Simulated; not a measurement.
Consider the ligand exchange at the Si–C bond: `O[SiH2]/C=C/[SiH3]` + `NBO` → `OBN[SiH2]O` + `C=C[SiH3]`.

Computed with an electronic-structure code on PBE0-D4/def2-TZVP structures; ΔE is electronic, products minus reactants. CBS: MP2 limit from def2 TZ/QZ plus the TZ coupled-cluster correction, frozen cores. This one scheme is used for every species. Functionals use def2-TZVPP. B3LYP here is the variant with VWN-RPA as its local correlation; programs differ in this. HSE06 is defined as in plane-wave codes. One conformer a species, not always the lowest.

`O[SiH2]/C=C/[SiH3]`:

```xyz
13

O     2.185    1.038    1.276
Si    0.619    1.548    1.313
C    -0.462    0.472    0.244
C     0.020   -0.503   -0.534
Si   -1.042   -1.594   -1.607
H     2.409    0.260    1.787
H     0.629    2.943    0.809
H     0.082    1.534    2.704
H    -1.541    0.644    0.257
H     1.100   -0.661   -0.544
H    -0.871   -3.024   -1.233
H    -0.661   -1.455   -3.039
H    -2.466   -1.204   -1.432
```

`NBO`:

Cartesian coordinates in Å:
```
N 0.839 0.421 -0.510
B -0.127 -0.326 0.169
O -1.323 0.269 0.477
H 0.692 1.378 -0.783
H 1.734 0.046 -0.765
H 0.102 -1.467 0.471
H -1.917 -0.321 0.940
```

`OBN[SiH2]O`:

Cartesian coordinates in Å:
```
O -0.449 1.652 1.559
B -1.072 1.341 0.391
N -0.595 0.358 -0.527
Si 0.765 -0.683 -0.418
O 0.253 -2.224 -0.161
H 0.358 1.154 1.722
H -2.075 1.943 0.138
H -1.181 0.240 -1.341
H 1.586 -0.194 0.725
H 1.578 -0.648 -1.661
H 0.834 -2.938 -0.427
```

`C=C[SiH3]`:

Cartesian coordinates in Å:
```
C -1.236 0.176 0.910
C -0.481 0.535 -0.125
Si 1.085 -0.350 -0.597
H -0.972 -0.667 1.543
H -2.148 0.704 1.172
H -0.800 1.389 -0.721
H 0.990 -0.892 -1.980
H 1.313 -1.469 0.355
H 2.249 0.575 -0.557
```

| level | ΔE (kJ/mol) | difference from CCSD(T)/CBS |
| --- | --- | --- |
| LDA (SPW92) | -45.4 | 7.5 |
| PBE-D4 | -43.0 | 9.9 |
| BLYP-D4 | -47.4 | 5.5 |
| r2SCAN-D4 | -49.2 | 3.7 |
| B97M-V | -52.5 | 0.4 |
| PBE0-D4 | -46.1 | 6.8 |
| B3LYP-D4 | -49.7 | 3.2 |
| r2SCANh-D4 | -49.9 | 3.0 |
| r2SCAN0-D4 | -50.9 | 2.0 |
| HSE06-D4 | -46.0 | 6.9 |
| BHLYP-D4 | -54.0 | -1.1 |
| CAM-B3LYP-D4 | -51.7 | 1.2 |
| B2PLYP | -51.8 | 1.1 |
| PBE-QIDH | -50.8 | 2.1 |
| PBE | -43.1 | 9.8 |
| revPBE | -41.8 | 11.1 |
| BLYP | -47.2 | 5.7 |
| r2SCAN | -49.5 | 3.4 |
| PBE0 | -46.4 | 6.5 |
| B3LYP | -49.8 | 3.1 |
| r2SCANh | -50.2 | 2.7 |
| r2SCAN0 | -51.2 | 1.7 |
| HSE06 | -46.3 | 6.6 |
| BHLYP | -54.4 | -1.5 |
| CAM-B3LYP | -52.1 | 0.8 |
| LC-ωPBE | -48.0 | 4.9 |
| RPA@PBE/def2-TZVPP | -52.1 | 0.8 |
| MP2/def2-SVP | -47.4 | 5.5 |
| CCSD/def2-SVP | -48.4 | 4.5 |
| CCSD(T)/def2-SVP | -47.5 | 5.4 |
| HF/def2-TZVPP | -59.0 | -6.1 |
| SCS-MP2/def2-TZVPP | -53.8 | -0.9 |
| CCSD/def2-TZVPP | -54.0 | -1.1 |
| CCSD(T)/def2-TZVPP | -53.0 | -0.1 |
| HF/def2-QZVPP | -59.8 | -6.9 |
| MP2/def2-QZVPP | -53.0 | -0.1 |
| SCS-MP2/def2-QZVPP | -54.0 | -1.1 |
| HF/CBS(def2) | -60.0 | -7.1 |
| MP2/CBS(def2) | -52.7 | 0.2 |
| CCSD/CBS(def2) | -53.9 | -1.0 |
| CCSD(T)/CBS | -52.9 | 0 |

(1) What do rigid-rotor, harmonic-oscillator terms from PBE0-D4/def2-TZVP frequencies (298.15 K, 1 bar) make of the CCSD(T)/CBS value? (Best estimate.)

Largest T1 diagnostic among the species: 0.012.

Answers

(1) Computed: ΔZPE = +1.0 kJ/mol, ΔH = -53.0 kJ/mol, ΔS = -1 J/(mol·K), ΔG = -52.7 kJ/mol. Modes under 50 cm⁻¹ make the entropy rough.

At CCSD(T), def2-SVP lies +5.4 kJ/mol from the extrapolated value and def2-TZVPP −0.1 kJ/mol. From BLYP to BHLYP (50 % exact exchange), in def2-TZVPP and without D4, ΔE moves by −7.2 kJ/mol. Leaving LDA and LC-ωPBE aside and taking each functional with its dispersion term where it has one, the values spread over 11.0 kJ/mol, from BHLYP-D4 to PBE-D4.

CCSD(T)/CBS has its own doubt, a few kJ/mol and more with outer-core shells, so smaller differences from it don't rank the levels.

Wall times of runs on species here (7 to 13 atoms): BLYP-D4/def2-TZVPP single point (4 runs), 1.4 to 2.4 s each; PBE-D4/def2-TZVPP single point (4 runs), 1.5 to 2.8 s each; r2SCANh-D4/def2-TZVPP single point (4 runs), 2.7 to 6 s each; CCSD(T)/def2-SVP single point (4 runs), 1.4 to 7.5 s each; MP2/def2-QZVPP single point (3 runs), 12 to 38 s each; PBE0-D4/def2-TZVP vibrational analysis (4 runs), 62 s to 2.9 min each. They ran on 2 to 4 threads of virtual AMD Turin (where recorded). Some hosts were shared, so the times are rough. The program was a development build.
